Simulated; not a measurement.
Q: Calculated with a radial shooting solver on a logarithmic mesh with Libxc functionals: non-relativistic Kohn-Sham, LB94 model potential, spin-polarised, spherical densities, point nucleus; open shells are filled with parallel spins first (spin-orbit coupling, left out, can overturn this in heavy ions). Response by self-consistent Sternheimer equations with the Hartree and adiabatic LDA kernel. For heavy and open-shell atoms this level of theory can miss by tens of per cent. Estimate the static dipole polarisabilities of Lr ([Rn] 5f14 7s2 7p1) and Cf+ ([Rn] 5f10 7s1) and the C6 coefficients of the three pairs.

A: alpha = 183.5 and 85.54 bohr^3; C6 = 3243 (Lr-Lr), 1584 (Lr-Cf+), 786.8 (Cf+-Cf+) hartree bohr^6.

Cost: of two timed runs behind this, the shorter took 4.4 s of wall time and the longer 4.8 s, on one thread (processor not recorded).
